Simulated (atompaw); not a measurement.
# Scattering properties, PAW (atompaw) potential for osmium (Os)

```
Element                 : Os (Z = 76)
Generator               : atompaw 4.2.0.5
Type                    : PAW
Functional              : PBE
Relativity              : scalar-relativistic
Frozen core             : [Xe] 4f14
Valence charge          : 8
Reference configuration : 5d6 6s1.5 6p0.5
Partial waves           : 6s (bound): rc 2.60 bohr; 6s channel at 0.4 Ry: rc 2.60 bohr; 6p (bound): rc 3.00 bohr; 6p channel at 4.9 Ry: rc 3.00 bohr; 5d (bound): rc 2.20 bohr; 5d channel at 0.2 Ry: rc 2.20 bohr
Local potential         : ultrasoft scheme with l = 3 at 0.5 Ry, radius 2.10 bohr
Core correction         : smooth core density matched at 2.75 bohr
Augmentation charge     : besselshape compensation charge, radius 2.95 bohr; PAW radius 3.00 bohr; waves and projectors: custom rrkj gramschmidtortho
```

The phase is arctan(r·u′/u) with u = r·R(r), unwrapped; energies in Ry, scanned from -3 to 5 Ry. A pole is an energy at which the radial function vanishes at the test radius. The pseudo phase is shifted by a multiple of π to meet the all-electron one at the reference energy, and phase errors are pseudo minus all-electron; the curves can meet again beyond the range given. Levels narrower than the energy grid can be missing from the lists of poles.

Task: For each channel, where are the poles, and over which energies does the pseudopotential scatter like the atom?

Result:

| channel | radius (bohr) | reference energy (Ry) | poles, all-electron | poles, pseudo | unbroken range about the reference energy with phases within 0.05 rad | phase error 1 Ry above the reference energy (rad) |
| --- | --- | --- | --- | --- | --- | --- |
| s | 3.01 | -0.50 | 0.70 | 0.70 | the whole range | +0.000 |
| p | 3.01 | -0.13 | 1.99 | 1.95 | the whole range | -0.005 |
| d | 3.01 | -0.52 | -0.30, 4.26 | -0.30, 4.27 | the whole range | +0.000 |

Phases in the d channel:

```
E (Ry)  all-electron  pseudo
 -3.00         1.374   1.374
 -2.76         1.365   1.365
 -2.52         1.354   1.354
 -2.28         1.341   1.341
 -2.04         1.325   1.325
 -1.80         1.304   1.304
 -1.56         1.275   1.275
 -1.32         1.231   1.231
 -1.08         1.149   1.149
 -0.84         0.918   0.918
 -0.60        -0.603  -0.603
 -0.36        -1.508  -1.508
 -0.12        -1.679  -1.679
  0.12        -1.764  -1.764
  0.36        -1.832  -1.832
  0.60        -1.903  -1.903
  0.84        -1.994  -1.994
  1.08        -2.131  -2.131
  1.32        -2.366  -2.365
  1.56        -2.813  -2.812
  1.80        -3.481  -3.480
  2.04        -3.988  -3.987
  2.28        -4.254  -4.253
  2.52        -4.401  -4.400
  2.76        -4.491  -4.490
  3.00        -4.552  -4.552
  3.24        -4.598  -4.597
  3.48        -4.633  -4.632
  3.72        -4.661  -4.660
  3.96        -4.686  -4.685
  4.20        -4.707  -4.706
  4.44        -4.727  -4.726
  4.68        -4.745  -4.744
  4.92        -4.764  -4.763
```

The atompaw run behind this took 13 s of wall time on one thread (processor not recorded).
